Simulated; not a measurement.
Reactions of `B[SiH](F)[SiH2]N`.

Computed with an electronic-structure code on PBE0-D4/def2-TZVP structures; ΔE is electronic, products minus reactants. CCSD(T)/CBS is the MP2 limit (def2-TZVPP, def2-QZVPP) plus CCSD(T) − MP2 in def2-TZVPP, frozen cores. This one scheme is used for every species. Elements past krypton have def2 core potentials. For Br, I outer-core shells are correlated without core-valence functions, which leaves a few kJ/mol of doubt a bond. Scalar relativity is left out up to krypton. One conformer a species, not always the lowest. Close contacts that the SMILES don't draw, and that count in the energies: S···B 2.08 Å in `B[SiH](F)S`; I···B 2.62 Å in `B[SiH](F)I`; Br···B 2.66 Å in `B[SiH](F)Br`.

Problem. Order these by ΔE at CCSD(T)/CBS, lowest first. (Best estimate.)
A. `B[SiH](F)[SiH2]N` + `BC` → `C[SiH2]N` + `B[SiH](B)F`
B. `B[SiH](F)[SiH2]N` + `CBNC` → `BN(C)BC` + `N[SiH2][SiH2]F`
C. `B[SiH](F)[SiH2]N` + `FB(F)I` → `B[SiH](F)I` + `N[SiH2]B(F)F`
D. `B[SiH](F)[SiH2]N` + HBr → `B[SiH](F)Br` + `N[SiH3]`
E. `B[SiH](F)[SiH2]N` + `BCCCl` → `BBCCCl` + `N[SiH2][SiH2]F`
F. `B[SiH](F)[SiH2]N` + `N[Si](O)(Cl)Cl` → `B[SiH2]F` + `N[SiH2]O[Si](N)(Cl)Cl`
G. `B[SiH](F)[SiH2]N` + H₂S → `B[SiH](F)S` + `N[SiH3]`

Solution. F (-1.47 eV), B (-1.27 eV), D (-1.12 eV), G (-0.83 eV), C (-0.40 eV), E (-0.14 eV), A (+0.13 eV).

Largest T1 diagnostic: 0.013, for `B[SiH](B)F`.

Wall times of runs on species here (2 to 14 atoms): PBE0-D4/def2-TZVPP single point (20 runs), 0.25 to 19 s each on 2 to 4 threads, plus one NVIDIA H100 GPU for one of the runs; PBE0-D4/def2-TZVP vibrational analysis (15 runs), 2.9 s to 7 min each on 2 to 4 threads. They ran on various AMD EPYC, Arm Neoverse and Intel Xeon processors (where recorded). Some hosts and some GPUs were shared with other jobs. The program was a development build.
